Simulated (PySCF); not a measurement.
CH4BBrS.
Numbering: `[CH3:1][S:2][BH:3][Br:4]` (hydrogens: H5, H6, H7 on C1; H8 on B3)

Theory: PySCF 2.14.0, PBE0-D3(BJ)/def2-SVP geometry optimisation, gas phase.

Question: Give the optimised bond lengths and angles.

Answer: 
| bond | length (bohr) |
| --- | --- |
| C1–S2 | 3.426 |
| S2–B3 | 3.337 |
| B3–Br4 | 3.613 |
| C1–H5, C1–H6, C1–H7 | 2.074 |
| B3–H8 | 2.271 |

Bonds in one row agree within 0.02 bohr and their mean is given. A selection of angles:
| angle | degrees |
| --- | --- |
| S2–C1–H5 | 106.9 |
| S2–C1–H6 | 110.6 |
| H5–C1–H6 | 109.7 |
| C1–S2–B3 | 106.0 |
| S2–B3–Br4 | 124.2 |
| S2–B3–H8 | 116.8 |
| Br4–B3–H8 | 119.0 |

Dihedral angles: C1–S2–B3–Br4 0° (synperiplanar).

Of the pairs four or more bonds apart, Br4···H7 is among the closest relative to their van der Waals radii: 3.17 Å, 104 % of the sum of Bondi's values. The 4 heavy atoms lie in one plane (0.000 Å rms). B3 (three-coordinate boron) is planar (angles 124.2°, 119.0° and 116.8°, sum 360.0°, 0.00 Å off the plane of its three neighbours).

Point group: Cs (every atom within 0.08 Å of its image). No frequency check. One conformer, not necessarily the lowest.

The PBE0-D3(BJ)/def2-SVP geometry optimisation behind this (8 atoms in its input) needed 19 s (wall time) on one thread of Intel Xeon Platinum 8488C, with a peak memory of 0.41 GiB. The host was shared with other jobs, which can slow a run.
